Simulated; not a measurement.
Reactions of BFH3In, SMILES `[BH2][InH][F]`.

Program: an electronic-structure code. Geometries: PBE0-D4/def2-TZVP. ΔE: electronic, gas phase. CCSD(T)/CBS is the MP2 limit (def2-TZVPP, def2-QZVPP) plus CCSD(T) − MP2 in def2-TZVPP, frozen cores. This one scheme is used for every species. Functionals use def2-TZVPP. Elements past krypton have def2 core potentials. For As, Ge, I, In outer-core shells are correlated without core-valence functions, which leaves a few kJ/mol of doubt a bond. Scalar relativity is left out up to krypton. One conformer a species, not always the lowest.

```tsv
reaction	PBE0-D4 (kcal/mol)
`[BH2][InH][F]` + `FC[CH](F)[GeH3]` → `B[CH](F)[GeH3]` + `F[CH2][InH][F]`	-4.9
`[BH2][InH][F]` + `C=CSC` → `BC(=C)SC` + `[F][InH2]`	-8.3
`[BH2][InH][F]` + `CNCF` → `BN(C)CF` + `[F][InH2]`	-36.2
`[BH2][InH][F]` + `OC([SiH3])[SiH2]Cl` → `BC([SiH3])[SiH2]Cl` + `[OH][InH][F]`	-43.6
`[BH2][InH][F]` + `IC1CO1` → `[F][InH][I]` + `BC1CO1`	-50.0
`[BH2][InH][F]` + `CC(O)=S` → `O[C](=S)[InH][F]` + `BC`	-3.5
`[BH2][InH][F]` + `C=COC(C)=O` → `C=[CH][InH][F]` + `BOC(C)=O`	-38.0
`[BH2][InH][F]` + `OC[AsH2]` → `B[AsH]CO` + `[F][InH2]`	-8.6
`[BH2][InH][F]` + `C[NH][ZnH]` → `B[N](C)[ZnH]` + `[F][InH2]`	-41.4
`[BH2][InH][F]` + `F[SiH2]OC[SiH3]` → `[F][InH][F]` + `B[SiH2]OC[SiH3]`	25.8
```

Question: Give the CCSD(T)/CBS values in the same order. (Estimate.)

Answer: the program gave: -3.1, -7.5, -36.0, -46.6, -49.8, -3.6, -41.9, -8.0, -40.5, 27.6 kcal/mol.

Largest T1 diagnostic: 0.019, for `O[C](=S)[InH][F]`.

Wall times of runs on species here (4 to 14 atoms): PBE0-D4/def2-TZVPP single point (28 runs), 0.9 to 7 s each; MP2/def2-QZVPP single point (22 runs), 8 to 44 s each; PBE0-D4/def2-TZVP relaxation (28 runs), 6 s to 2.7 min each; PBE0-D4/def2-TZVP vibrational analysis (19 runs), 18 s to 4.8 min each. They ran on 2 to 4 threads of various AMD EPYC, Arm Neoverse and Intel Xeon processors (where recorded). Some hosts were shared, and the program was a development build.
